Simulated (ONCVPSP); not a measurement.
Pseudopotential generation for uranium (U): ONCV, PBEsol, scalar-relativistic.

Input for ONCVPSP 4.0.1:

```
# ATOM AND REFERENCE CONFIGURATION
# atsym  z   nc   nv     iexc    psfile
  U 92.00   12    6  -116133      upf
#
#   n    l    f
    1    0    2.00
    2    0    2.00
    2    1    6.00
    3    0    2.00
    3    1    6.00
    3    2   10.00
    4    0    2.00
    4    1    6.00
    4    2   10.00
    4    3   14.00
    5    0    2.00
    5    1    6.00
    5    2   10.00
    5    3    3.00
    6    0    2.00
    6    1    6.00
    6    2    1.00
    7    0    1.00
#
# PSEUDOPOTENTIAL AND OPTIMIZATION
# lmax
    3
#
#   l,   rc,      ep,       ncon, nbas, qcut
    0    2.65    0.00    4    7    4.80
    1    2.65    0.00    3    6    6.00
    2    1.40    0.00    4    8    9.10
    3    1.70    0.00    4    8   11.40
#
# LOCAL POTENTIAL
# lloc, lpopt,  rc(5),   dvloc0
    4    4    0.90    0.00
#
# VANDERBILT-KLEINMAN-BYLANDER PROJECTORs
# l, nproj, debl
    0    3    3.00
    1    2    2.20
    2    2    3.60
    3    3    3.40
#
# MODEL CORE CHARGE
# icmod, fcfact, rcfact
    3    3.75    1.50
#
# LOG DERIVATIVE ANALYSIS
# epsh1, epsh2, depsh
   -5.00    5.00    0.04
#
# OUTPUT GRID
# rlmax, drl
    6.00    0.01
#
# TEST CONFIGURATIONS
# ncnf
    4
# nvcnf
#   n    l    f
    6
    5    2   10.00
    5    3    3.00
    6    0    2.00
    6    1    6.00
    6    2    1.00
    7    0    2.00
#
    6
    5    2   10.00
    5    3    3.00
    6    0    2.00
    6    1    6.00
    6    2    1.00
    7    0    0.00
#
    6
    5    2   10.00
    5    3    3.00
    6    0    2.00
    6    1    6.00
    6    2    0.00
    7    0    0.00
#
    6
    5    2   10.00
    5    3    4.00
    6    0    2.00
    6    1    6.00
    6    2    0.00
    7    0    2.00
#
```

Command:

```bash
oncvpsp.x < U.dat > U.out
```

Output (shortened: citation, most of the input echo, consistency checks and plot data are left out):

```
ONCVPSP  (Optimized Norm-Conservinng Vanderbilt PSeudopotential)
scalar-relativistic version 4.0.1

#   n    l    f        energy (Ha)
    1    0    2.00    -4.2658448E+03
    2    0    2.00    -7.9779372E+02
    2    1    6.00    -6.6244279E+02
    3    0    2.00    -2.0158805E+02
    3    1    6.00    -1.6403854E+02
    3    2   10.00    -1.3156924E+02
    4    0    2.00    -5.1523687E+01
    4    1    6.00    -3.9264545E+01
    4    2   10.00    -2.6964400E+01
    4    3   14.00    -1.3923245E+01
    5    0    2.00    -1.1624721E+01
    5    1    6.00    -7.8348802E+00
    5    2   10.00    -3.8588106E+00
    5    3    3.00    -3.4602855E-01
    6    0    2.00    -1.9848445E+00
    6    1    6.00    -1.0784570E+00
    6    2    1.00    -2.9054980E-01
    7    0    1.00    -3.4268850E-01

Reference configufation results
  iterations    22
  all-electron total energy (Ha)   -2.79719797D+04

Begin loop to  construct optimized pseudo wave functions
and semi-local pseudopoentials for all angular momenta

   Wellstate for l =  0  n = 10
     eigenvalue =   2.6573
     asymptotic potential =   3.1573
     half-point radius =  5.1263

Calculating optimized projector #   1

 for l=   0

    Fraction of norm inside rc  0.983163
    Optimizing pswf for qcut=   4.80 a_B^-1,  ecut=  11.54 Ha
    Residual kinetic energy error=  9.73D-07 Ha

    Energy error per electron        Cutoff
         Ha          eV             Ha
         0.01000     0.27211        4.50
         0.00100     0.02721        7.24
         0.00010     0.00272        8.92
         0.00001     0.00027       10.37

Calculating optimized projector #   2

 for l=   0

    Fraction of norm inside rc  0.161397
    Optimizing pswf for qcut=   4.80 a_B^-1,  ecut=  11.54 Ha
    Residual kinetic energy error=  7.02D-06 Ha

    Energy error per electron        Cutoff
         Ha          eV             Ha
         0.01000     0.27211        3.44
         0.00100     0.02721        7.66
         0.00010     0.00272        9.62
         0.00001     0.00027       11.66

Calculating optimized projector #   3

 for l=   0

    Fraction of norm inside rc  0.096630
    Optimizing pswf for qcut=   4.80 a_B^-1,  ecut=  11.54 Ha
    Residual kinetic energy error=  4.32D-04 Ha

    Energy error per electron        Cutoff
         Ha          eV             Ha
         0.01000     0.27211        8.11
         0.00100     0.02721       10.66
         0.00010     0.00272       17.18
         0.00001     0.00027       29.33

   Wellstate for l =  1  n =  8
     eigenvalue =   1.1215
     asymptotic potential =   1.6215
     half-point radius =  4.3860

Calculating optimized projector #   1

 for l=   1

    Fraction of norm inside rc  0.908325
    Optimizing pswf for qcut=   6.00 a_B^-1,  ecut=  18.01 Ha
    Residual kinetic energy error=  5.39D-08 Ha

    Energy error per electron        Cutoff
         Ha          eV             Ha
         0.01000     0.27211        4.02
         0.00100     0.02721        9.46
         0.00010     0.00272       12.04
         0.00001     0.00027       13.89

Calculating optimized projector #   2

 for l=   1

    Fraction of norm inside rc  0.195892
    Optimizing pswf for qcut=   6.00 a_B^-1,  ecut=  18.01 Ha
    Residual kinetic energy error=  9.99D-08 Ha

    Energy error per electron        Cutoff
         Ha          eV             Ha
         0.01000     0.27211        6.46
         0.00100     0.02721       11.24
         0.00010     0.00272       13.70
         0.00001     0.00027       15.50

Calculating optimized projector #   1

 for l=   2

    Fraction of norm inside rc  0.940601
    Optimizing pswf for qcut=   9.11 a_B^-1,  ecut=  41.51 Ha
    Residual kinetic energy error=  2.31D-04 Ha

    Energy error per electron        Cutoff
         Ha          eV             Ha
         0.01000     0.27211       32.47
         0.00100     0.02721       37.86
         0.00010     0.00272       55.11
         0.00001     0.00027      119.96

Calculating optimized projector #   2

 for l=   2

    Fraction of norm inside rc  0.045086
    Optimizing pswf for qcut=   9.11 a_B^-1,  ecut=  41.51 Ha
    Residual kinetic energy error=  6.71D-05 Ha

    Energy error per electron        Cutoff
         Ha          eV             Ha
         0.01000     0.27211       27.25
         0.00100     0.02721       34.67
         0.00010     0.00272       40.66
         0.00001     0.00027       59.61

   Wellstate for l =  3  n =  7
     eigenvalue =   3.0540
     asymptotic potential =   3.5540
     half-point radius =  3.0251

   Wellstate for l =  3  n =  9
     eigenvalue =   6.4540
     asymptotic potential =   6.9540
     half-point radius =  3.4843

Calculating optimized projector #   1

 for l=   3

    Fraction of norm inside rc  0.709687
    Optimizing pswf for qcut=  11.40 a_B^-1,  ecut=  65.02 Ha
    Residual kinetic energy error=  2.43D-08 Ha

    Energy error per electron        Cutoff
         Ha          eV             Ha
         0.01000     0.27211       36.14
         0.00100     0.02721       43.77
         0.00010     0.00272       50.07
         0.00001     0.00027       55.39

Calculating optimized projector #   2

 for l=   3

    Fraction of norm inside rc  0.129980
    Optimizing pswf for qcut=  11.40 a_B^-1,  ecut=  65.02 Ha
    Residual kinetic energy error=  2.60D-07 Ha

    Energy error per electron        Cutoff
         Ha          eV             Ha
         0.01000     0.27211       37.91
         0.00100     0.02721       46.58
         0.00010     0.00272       53.12
         0.00001     0.00027       58.32

Calculating optimized projector #   3

 for l=   3

    Fraction of norm inside rc  0.085378
    Optimizing pswf for qcut=  11.40 a_B^-1,  ecut=  65.02 Ha
    Residual kinetic energy error=  2.48D-06 Ha

    Energy error per electron        Cutoff
         Ha          eV             Ha
         0.01000     0.27211       41.17
         0.00100     0.02721       50.09
         0.00010     0.00272       56.91
         0.00001     0.00027       62.15

Construct Vanderbilt / Kleinmman-Bylander projectors

B matrix Hermiticity error, ll=   0
   1   2    1.7661E-04
   1   3   -4.6434E-04
   2   3    1.3904E-04

  Orthonormal projector coefficients  1.9853E+01  3.2092E+00  5.7566E-01

B matrix Hermiticity error, ll=   1
   1   2   -2.2779E-04

  Orthonormal projector coefficients  1.1862E+01  8.5695E-01

B matrix Hermiticity error, ll=   2
   1   2    6.8267E-04

  Orthonormal projector coefficients  1.3969E+01  3.5303E+00

B matrix Hermiticity error, ll=   3
   1   2   -5.1103E-04
   1   3   -5.7240E-04
   2   3   -3.2490E-04

  Orthonormal projector coefficients  2.6229E+00 -1.8166E+00 -1.2710E+00

Model core correction analysis
  based on d2Exc/dn_idn_j

d2excae - all-electron derivatives

   -2.473520D-02   -1.367367D-02   -8.982466D-03   -4.595646D-03
   -1.173626D-03   -9.655444D-04
   -1.367372D-02   -1.482019D-02   -1.587108D-02   -1.289594D-02
   -6.476921D-03   -3.732394D-03
   -8.982346D-03   -1.587081D-02   -2.223309D-02   -1.788185D-02
   -5.794949D-03   -1.885663D-03
   -4.595613D-03   -1.289566D-02   -1.788183D-02   -1.957655D-02
   -1.115061D-02   -4.241956D-03
   -1.173627D-03   -6.476293D-03   -5.794769D-03   -1.115001D-02
   -2.010518D-02   -2.090277D-02
   -9.655476D-04   -3.730580D-03   -1.885142D-03   -4.239483D-03
   -2.089480D-02   -3.194632D-02

d2excps - pseudofunction derivatives with no core correction

   -3.790361D-02   -1.805992D-02   -1.759786D-02   -7.312398D-03
   -1.982840D-03   -1.845223D-03
   -1.806014D-02   -1.743952D-02   -1.746883D-02   -1.485474D-02
   -6.749954D-03   -3.803967D-03
   -1.759806D-02   -1.746875D-02   -1.968238D-02   -1.631298D-02
   -5.805027D-03   -1.833353D-03
   -7.312453D-03   -1.485452D-02   -1.631282D-02   -1.925914D-02
   -1.104697D-02   -4.190298D-03
   -1.982884D-03   -6.749325D-03   -5.804821D-03   -1.104636D-02
   -2.017441D-02   -2.094061D-02
   -1.845260D-03   -3.802152D-03   -1.832664D-03   -4.187823D-03
   -2.093264D-02   -3.193447D-02

rms 2nd derivative error    3.371994E-03

rmatch, rhocmatch    0.7526   31.9930

Teter function model core charge with specified parameters

d2excps - pseudofunction derivatives with core correction

   -2.508872D-02   -1.367471D-02   -1.281005D-02   -6.106072D-03
   -1.311940D-03   -1.261581D-03
   -1.367473D-02   -1.539225D-02   -1.567577D-02   -1.422708D-02
   -6.611320D-03   -3.593994D-03
   -1.281004D-02   -1.567569D-02   -1.713271D-02   -1.575218D-02
   -5.591387D-03   -1.525468D-03
   -6.106055D-03   -1.422684D-02   -1.575201D-02   -1.908924D-02
   -1.104491D-02   -4.120284D-03
   -1.311942D-03   -6.610694D-03   -5.591179D-03   -1.104430D-02
   -2.014001D-02   -2.090944D-02
   -1.261585D-03   -3.592175D-03   -1.524926D-03   -4.117809D-03
   -2.090148D-02   -3.189772D-02

rms 2nd derivative error    1.433195E-03

Pseudoatom total energy -219.467058

Diagnostic tests using Vanderbilt-Kleinman-Bylander pseudopotentials
  1 or more projectors used as specified by nproj input data

   l    rcore       rmatch      e in        delta e   norm test  slope test

   0   2.6592548   2.7399955  -1.9848445   0.0000008   1.0001524   1.0001408
   0   2.6592548   2.7399955  -0.3426885   0.0000007   1.0000254   1.0000205
   0   2.6592548   2.7399955   2.6573115   0.0000172   1.0002799   1.0002799

   1   2.6592548   2.7399955  -1.0784570  -0.0000006   1.0000979   1.0000997
   1   2.6592548   2.7399955   1.1215430   0.0000247   1.0001387   1.0001387

   2   1.4020904   1.4446609  -3.8588106   0.0000654   1.0002888   1.0003212
   2   1.4020904   1.4446609  -0.2905498   0.0000324   1.0001804   1.0001208

   3   1.7080846   1.7599458  -0.3460286  -0.0000007   1.0001570   1.0001366
   3   1.7080846   1.7599458   3.0539714   0.0001035   1.0003958   1.0003958
   3   1.7080846   1.7599458   6.4539714   0.0000188   1.0006265   1.0006265

 Testing for bound ghosts
   n   l    E NL Schr. Eq   E Basis Diag.   E Cutoff

       0                       -6.238368     37.58  WARNING - GHOST(-)
   1   0       -1.984844       -1.984751     37.58
   2   0       -0.342688       -0.339059     37.58

       1                       -4.022627     22.09  WARNING - GHOST(-)
   2   1       -1.078458       -1.078420     22.09

   3   2       -3.858745       -3.858743    176.49
   4   2       -0.290517       -0.182513    176.49

   4   3       -0.346029       -0.343975    169.17

 Testing for highly-localized positive-energy ghosts
       l    <radius>/rc     E Basis Diag.   E Cutoff

Test configuration 0

   n   l     f        eae           eps        diff
   1   0  2.0000-4265.84484760
   2   0  2.0000 -797.79372118
   2   1  6.0000 -662.44279156
   3   0  2.0000 -201.58805245
   3   1  6.0000 -164.03854438
   3   2 10.0000 -131.56924097
   4   0  2.0000  -51.52368708
   4   1  6.0000  -39.26454471
   4   2 10.0000  -26.96440033
   4   3 14.0000  -13.92324456
   5   0  2.0000  -11.62472099
   5   1  6.0000   -7.83488017
   5   2 10.0000   -3.85881061   -3.85874519    6.54D-05
   5   3  3.0000   -0.34602855   -0.34602928   -7.29D-07
   6   0  2.0000   -1.98484452   -1.98484371    8.11D-07
   6   1  6.0000   -1.07845696   -1.07845760   -6.43D-07
   6   2  1.0000   -0.29054980   -0.29051737    3.24D-05
   7   0  1.0000   -0.34268850   -0.34268781    6.93D-07

    Total energies and differences
      AE_ref= -2.79719797D+04  AE_tst= -2.79719797D+04  dif=  0.00D+00
      PS_ref= -2.19467058D+02  PS_tst= -2.19467058D+02  dif=  2.05D-12
      PSP excitation error= -2.05D-12

Test configuration 1

   n   l     f        eae           eps        diff
   1   0  2.0000-4265.62058455
   2   0  2.0000 -797.57042949
   2   1  6.0000 -662.21947878
   3   0  2.0000 -201.36514477
   3   1  6.0000 -163.81563523
   3   2 10.0000 -131.34634962
   4   0  2.0000  -51.30068439
   4   1  6.0000  -39.04153869
   4   2 10.0000  -26.74141225
   4   3 14.0000  -13.70029885
   5   0  2.0000  -11.40180278
   5   1  6.0000   -7.61192211
   5   2 10.0000   -3.63578597   -3.63454907    1.24D-03
   5   3  3.0000   -0.12358860   -0.12329819    2.90D-04
   6   0  2.0000   -1.76086273   -1.76059297    2.70D-04
   6   1  6.0000   -0.85468467   -0.85479826   -1.14D-04
   6   2  1.0000   -0.08628053   -0.08629984   -1.93D-05
   7   0  2.0000   -0.15679805   -0.15678469    1.34D-05

    Total energies and differences
      AE_ref= -2.79719797D+04  AE_tst= -2.79722276D+04  dif= -2.48D-01
      PS_ref= -2.19467058D+02  PS_tst= -2.19715093D+02  dif= -2.48D-01
      PSP excitation error=  1.31D-04

Test configuration 2

   n   l     f        eae           eps        diff
   1   0  2.0000-4266.10411600
   2   0  2.0000 -798.05164895
   2   1  6.0000 -662.70074455
   3   0  2.0000 -201.84534402
   3   1  6.0000 -164.29583469
   3   2 10.0000 -131.82652323
   4   0  2.0000  -51.78105241
   4   1  6.0000  -39.52190531
   4   2 10.0000  -27.22173119
   4   3 14.0000  -14.18050880
   5   0  2.0000  -11.88179683
   5   1  6.0000   -8.09196070
   5   2 10.0000   -4.11590916   -4.11778101   -1.87D-03
   5   3  3.0000   -0.60116752   -0.60167179   -5.04D-04
   6   0  2.0000   -2.24256016   -2.24308341   -5.23D-04
   6   1  6.0000   -1.33422409   -1.33409230    1.32D-04
   6   2  1.0000   -0.52032142   -0.52026046    6.10D-05

    Total energies and differences
      AE_ref= -2.79719797D+04  AE_tst= -2.79715374D+04  dif=  4.42D-01
      PS_ref= -2.19467058D+02  PS_tst= -2.19024597D+02  dif=  4.42D-01
      PSP excitation error= -2.50D-04

Test configuration 3

   n   l     f        eae           eps        diff
   1   0  2.0000-4266.45875462
   2   0  2.0000 -798.40731065
   2   1  6.0000 -663.05643453
   3   0  2.0000 -202.19890252
   3   1  6.0000 -164.64936237
   3   2 10.0000 -132.18037896
   4   0  2.0000  -52.13409093
   4   1  6.0000  -39.87490697
   4   2 10.0000  -27.57473319
   4   3 14.0000  -14.53332419
   5   0  2.0000  -12.23368643
   5   1  6.0000   -8.44379941
   5   2 10.0000   -4.46809675   -4.47045130   -2.35D-03
   5   3  3.0000   -0.94634362   -0.94673331   -3.90D-04
   6   0  2.0000   -2.59295769   -2.59289380    6.39D-05
   6   1  6.0000   -1.67410976   -1.67375248    3.57D-04

    Total energies and differences
      AE_ref= -2.79719797D+04  AE_tst= -2.79708718D+04  dif=  1.11D+00
      PS_ref= -2.19467058D+02  PS_tst= -2.18358716D+02  dif=  1.11D+00
      PSP excitation error= -4.74D-04

Test configuration 4

psatom: WARNING lschvkbb convergence error n,l,iter=   4   3  49
ea(ii),et,emin,emax -5.526599E-02 -4.973939E-02 -4.973939E-02 -4.973939E-02
run_config: WARNING for fully non-local PS atom, stg. 1
 WARNING no output for configuration 5
```

Note: ghosts flagged at negative energy: s at -169.8 eV, p at -109.5 eV; no localised positive-energy state flagged. A true bound ghost makes a file unfit for plane-wave use.

The run took about 6.4 s on one core of a shared server CPU.
